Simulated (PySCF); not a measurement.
C3H2O, SMILES C=C=C=O. Atoms are numbered in the order given.

```xyz
6

C     -0.1019     1.8405     0.0000
C      0.2804     0.5657     0.0000
C     -0.0054    -0.7045     0.0000
O     -0.0639    -1.8770     0.0000
H      0.6321     2.6587     0.0000
H     -1.1597     2.1466     0.0000
```
Charge 0, spin multiplicity 1.

Geometry: r2SCAN-D4/def2-SVP.

Two levels are set side by side: PBE/pcJ-1 (PySCF) and PBE0/pcJ-1 (PySCF). One-bond couplings, all four terms, same geometry. Isotopes: 13C, 17O, 1H. Differences are taken from unrounded values.

| quantity | PBE0 |
|---|---|
| ¹J(C1,C2) (Hz) | 112.4 |
| ¹J(C2,C3) (Hz) | 145.9 |
| ¹J(C1,H5) (Hz) | 174.3 |
| ¹J(C1,H6) (Hz) | 169.5 |

Question: What does PBE give, and how far is it from PBE0? (An estimate is asked for; the answer gives what the named calculation found.)

Answer: 
```csv
quantity,PBE,PBE minus PBE0
"¹J(C1,C2) (Hz)",101.5,-11.0
"¹J(C2,C3) (Hz)",138.2,-7.7
"¹J(C1,H5) (Hz)",166.9,-7.4
"¹J(C1,H6) (Hz)",160.7,-8.8
```

Rough cost on one machine, each run with all the roots and properties that it gave: PBE0 against PBE about 2 times.
